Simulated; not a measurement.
A set of 12 reactions (substitution), with CCSD(T)/CBS values in kJ/mol:

```
                                                            reaction     ΔE
                    `BN(C(C)C)C(C)C` + CH₃SH → `CSC(C)C` + `BNC(C)C`  -23.3
                              `OC(O)(F)Cl` + NH₃ → `NC(O)(O)F` + HCl  -47.5
            `CC(=S)[NH][AlH2]` + CH₃NH₂ → `CNC(C)=S` + `[NH2][AlH2]`  -23.1
             `O[Si](F)([AlH2])CCl` + HI → `ClCI` + `O[SiH](F)[AlH2]`   78.1
                         `CO[SiH2]CS` + `OBS` → `COBS` + `O[SiH2]CS`   -8.1
   `CN([SiH2]O)[SiH2]Cl` + `CB(N)S` → `CSB(C)N` + `O[SiH2]N[SiH2]Cl`  -35.5
                   `CBC(C)N` + `N[SiH](O)S` → `CS[SiH](N)O` + `CBCN`   17.7
                                `CC(C)CCS` + HCl → `CC(C)CCCl` + H₂S    6.6
                               `CC(O)(S)S` + NH₃ → `CC(N)(O)S` + H₂S   -3.3
                        `C[SiH](Cl)CCl` + H–F → `C[SiH](Cl)CF` + HCl   47.7
                     `CC(F)S` + `C[SiH](S)S` → `CS[SiH](C)S` + `FCS`   28.8
`CB([SiH3])[SiH3]` + `CC(=O)[SeH]` → `C[Se]C(C)=O` + `[SiH3]B[SiH3]`   50.0
```

Computed with an electronic-structure code on PBE0-D4/def2-TZVP structures; ΔE is electronic, products minus reactants. CCSD(T)/CBS adds triple-zeta CCSD(T) − MP2 to the extrapolated MP2 energy (def2 sets, frozen cores). This one scheme is used for every species. DFT in def2-TZVPP. B3LYP here is the variant with VWN-RPA as its local correlation; programs differ in this. Elements past krypton have def2 core potentials. For I, Se outer-core shells are correlated without core-valence functions, which leaves a few kJ/mol of doubt a bond. Scalar relativity is left out up to krypton. Each species was taken in one conformer, which may not be the lowest. Close contacts that the SMILES don't draw, and that count in the energies: Cl···Al 2.57 Å in `O[Si](F)([AlH2])CCl`.

(1) Give the mean, mean absolute and largest difference (level minus CCSD(T)/CBS, kJ/mol) for: PBE-D4, B3LYP-D4, ωB97X-V, ωB97M-V, PBE, PBE0, B3LYP, CCSD(T)/def2-TZVPP, HF/def2-QZVPP, MP2/def2-QZVPP, SCS-MP2/def2-QZVPP, HF/CBS(def2), MP2/CBS(def2), CCSD/CBS(def2). (Estimate.)

The largest T1 diagnostic in the set is 0.017, for `CC(=S)[NH][AlH2]` (customary mark 0.02).

CCSD(T)/CBS is a level of theory with its own doubt, and the functionals carry their triple-zeta basis error, so these figures describe this set and don't rank the functionals.

Results:

(1) The calculation gave: 
| level | mean | mean absolute | largest |
| --- | --- | --- | --- |
| PBE-D4 | -0.2 | 4.3 | -9.0 |
| B3LYP-D4 | -1.5 | 3.5 | -12.9 |
| ωB97X-V | -1.5 | 3.5 | -13.9 |
| ωB97M-V | 0.0 | 3.5 | 12.7 |
| PBE | -2.4 | 4.7 | -13.5 |
| PBE0 | -2.0 | 3.8 | -10.1 |
| B3LYP | -5.0 | 5.7 | -20.3 |
| CCSD(T)/def2-TZVPP | 0.3 | 3.2 | -6.1 |
| HF/def2-QZVPP | -7.3 | 8.5 | -23.3 |
| MP2/def2-QZVPP | 0.7 | 2.4 | 9.0 |
| SCS-MP2/def2-QZVPP | -1.3 | 1.5 | -8.1 |
| HF/CBS(def2) | -7.3 | 8.5 | -23.3 |
| MP2/CBS(def2) | 0.6 | 3.4 | 11.5 |
| CCSD/CBS(def2) | -1.0 | 1.3 | -3.5 |

Wall times of runs on species here (2 to 24 atoms): PBE-D4/def2-TZVPP single point (44 runs), 0.2 to 20 s each on 2 to 4 threads, plus one NVIDIA H100 GPU for 5 of the runs; B3LYP-D4/def2-TZVPP single point (44 runs), 0.25 to 21 s each on 2 to 4 threads, plus one NVIDIA H100 GPU for 5 of the runs; B97M-V/def2-TZVPP single point (32 runs), 0.45 to 21 s each on 2 to 4 threads, plus one NVIDIA H100 GPU for 4 of the runs; wB97M-V/def2-TZVPP single point (44 runs), 0.55 to 23 s each on 2 to 4 threads, plus one NVIDIA H100 GPU for 5 of the runs; PBE0-D4/def2-TZVP relaxation (44 runs), 0.6 to 75 s each on 2 to 4 threads, plus one NVIDIA H100 GPU for 5 of the runs; PBE0-D4/def2-TZVP vibrational analysis (29 runs), 1.2 s to 4.8 min each on 2 to 4 threads, plus one NVIDIA H100 GPU for one of the runs. They ran on various AMD EPYC, Arm Neoverse and Intel Xeon processors (where recorded). Some hosts and some GPUs were shared, and the program was a development build.
